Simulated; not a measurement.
Reaction (formal hydrolysis of a C–Te bond): `CC([SeH])[TeH]` + H₂O → `CC(O)[SeH]` + H₂Te

Gas-phase electronic energies from the program, PBE0-D4/def2-TZVP geometries. CCSD(T)/CBS is the MP2 limit (def2-TZVPP, def2-QZVPP) plus CCSD(T) − MP2 in def2-TZVPP, frozen cores. This one scheme is used for every species. DFT in def2-TZVPP. B3LYP here is the variant with VWN-RPA as its local correlation; programs differ in this. def2 core potentials past Kr. For Se, Te outer-core shells are correlated without core-valence functions, which leaves a few kJ/mol of doubt a bond. Scalar relativity is left out up to krypton. One conformer a species, not always the lowest.

Is it downhill or uphill in electronic energy at CCSD(T)/CBS, and by how much? (Estimate.)

The calculation gave: Uphill: ΔE = +0.59 eV.

What do these levels give: PBE-D4, r2SCAN-D4, B3LYP-D4, B2PLYP, PBE, r2SCAN, B3LYP, HF/def2-TZVPP, SCS-MP2/def2-TZVPP, HF/def2-QZVPP, MP2/def2-QZVPP, CCSD/CBS(def2)? (Best estimate.)

The program gave: PBE-D4 0.44, r2SCAN-D4 0.39, B3LYP-D4 0.43, B2PLYP 0.42, PBE 0.37, r2SCAN 0.37, B3LYP 0.30, HF/def2-TZVPP 0.20, SCS-MP2/def2-TZVPP 0.57, HF/def2-QZVPP 0.21, MP2/def2-QZVPP 0.73, CCSD/CBS(def2) 0.55 eV.

Largest T1 diagnostic among the species: 0.010.

The D4 term adds +0.12 eV with B3LYP and +0.06 eV with PBE0; it sums over pairs of atoms, weighted by their polarisabilities, and B3LYP, whose exchange is more repulsive, gets the larger term. In def2-TZVPP, CCSD(T) changes the Hartree–Fock value by +0.28 eV (the triples alone add +0.05 eV) and MP2 changes it by +0.46 eV.

Wall-clock times of runs on species here (3 to 10 atoms): PBE-D4/def2-TZVPP single point (4 runs), 0.25 to 4.2 s each on 2 to 4 threads; B3LYP-D4/def2-TZVPP single point (4 runs), 0.25 to 11 s each on 2 to 4 threads; CCSD(T)/def2-QZVPP single point (2 runs), 1.4 to 3 s each on 2 threads; CCSD(T)/def2-TZVPP single point (4 runs), 0.3 s to 5.9 min each on 2 to 4 threads. They ran on AMD EPYC 7R43 or Arm Neoverse V2 (where recorded). Some hosts were shared, and the program was a development build.
